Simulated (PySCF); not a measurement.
Isomers of C7H9O2P, one conformer each; single-point electronic energies without zero-point terms and without any empirical dispersion term.

Computed with PySCF at PBE0/pcSseg-1, non-relativistic, each on one gas-phase PBE0-D3(BJ)/def2-SVP geometry that isn't relaxed in the solvent. The solvent is an IEF-PCM continuum (cavity from Bondi-type radii × 1.2). The model holds no explicit solvent molecules, cavitation or dispersion.

| isomer | relative energy, gas (kcal/mol) | dipole (D) |
| --- | --- | --- |
| `C[C@@H]1C[P@@]1(=O)C1=COC=C1` | 0.0 | 4.18 |
| `C=CC1=C(C)[P@]1(=O)C(C)=O` | 20.3 | 2.30 |

How do the relative energies look in chloroform (ε = 4.711)?

```csv
isomer,"relative energy, solvent (kcal/mol)",E(solvent) − E(gas) (kcal/mol),dipole in solvent (D)
`C[C@@H]1C[P@@]1(=O)C1=COC=C1`,0.0,-6.9,5.22
`C=CC1=C(C)[P@]1(=O)C(C)=O`,19.1,-8.1,2.78
```

The order is unchanged. Conformers: `[CH3:1][C@@H:2]1[CH2:3][P@@:4]1(=[O:5])[c:6]1[cH:7][cH:8][o:9][cH:10]1` with C3–P4–C6–C7 24°; `[CH2:1]=[CH:2][C:3]1=[C:4]([CH3:5])[P@:6]1(=[O:7])[C:8]([CH3:9])=[O:10]` with C1–C2–C3–C4 -178°, C4–P6–C8–C9 161°. `C=CC1=C(C)[P@]1(=O)C(C)=O` gains most from the continuum, while `C[C@@H]1C[P@@]1(=O)C1=COC=C1` has the largest gas-phase dipole. The gains span 1.2 kcal/mol, the gas-phase energies 20.3 kcal/mol.

Cost: 4 timed runs behind this (PBE0/pcSseg-1 NMR shielding; inputs of 19 atoms) took 49 to 83 s of wall time each, on one thread of Arm Neoverse N1 or Arm Neoverse V1. The hosts were shared, so the times are rough.
